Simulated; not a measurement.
Reactions of `N=C[SiH2]O`.

Program: an electronic-structure code. Geometries: PBE0-D4/def2-TZVP. ΔE: electronic, gas phase. CBS: MP2 limit from def2 TZ/QZ plus the TZ coupled-cluster correction, frozen cores. This one scheme is used for every species. def2 core potentials past Kr. For I, Se outer-core shells are correlated without core-valence functions, which leaves a few kJ/mol of doubt a bond. Scalar relativity is left out up to krypton. One conformer a species, not always the lowest.

```
                                                   reaction  HF/CBS(def2) (kJ/mol)  CCSD(T)/CBS(def2) (kJ/mol)
          `N=C[SiH2]O` + `OC(O)F` → `O[SiH2]OC(O)F` + `C=N`                   -130                        -114
      `N=C[SiH2]O` + `C[SiH2]N` → `C[SiH2]N[SiH2]O` + `C=N`                    -88                         -79
        `N=C[SiH2]O` + `C[SiH3]` → `C[SiH2][SiH2]C=N` + H₂O                    123                          92
                     `N=C[SiH2]O` + HI → `N=CI` + `O[SiH3]`                     41                          38
    `N=C[SiH2]O` + `CO[SiH2]N` → `CO[SiH2]N[SiH2]O` + `C=N`                    -77                         -74
                    `N=C[SiH2]O` + H₂O → `N=CO` + `O[SiH3]`                    -16                          10
               `N=C[SiH2]O` + H₂Se → `O[SiH2][SeH]` + `C=N`                    -71                         -69
`N=C[SiH2]O` + `CN[SiH2]Cl` → `CN([SiH2]O)[SiH2]Cl` + `C=N`                    -65                         -67
  `N=C[SiH2]O` + `C[SiH](O)F` → `C[SiH](F)O[SiH2]O` + `C=N`                   -155                        -132
```

Largest T1 diagnostic: 0.014, for `N=CO`.

Wall times of runs on species here (2 to 15 atoms): PBE0-D4/def2-TZVP relaxation (21 runs), 0.8 to 97 s each on 2 to 4 threads, plus one NVIDIA H100 GPU for 5 of the runs; PBE0-D4/def2-TZVP vibrational analysis (14 runs), 0.8 s to 2.5 min each on 2 to 4 threads. They ran on various AMD EPYC and Arm Neoverse processors (where recorded). Some hosts and some GPUs were shared, so the times are rough. The program was a development build.
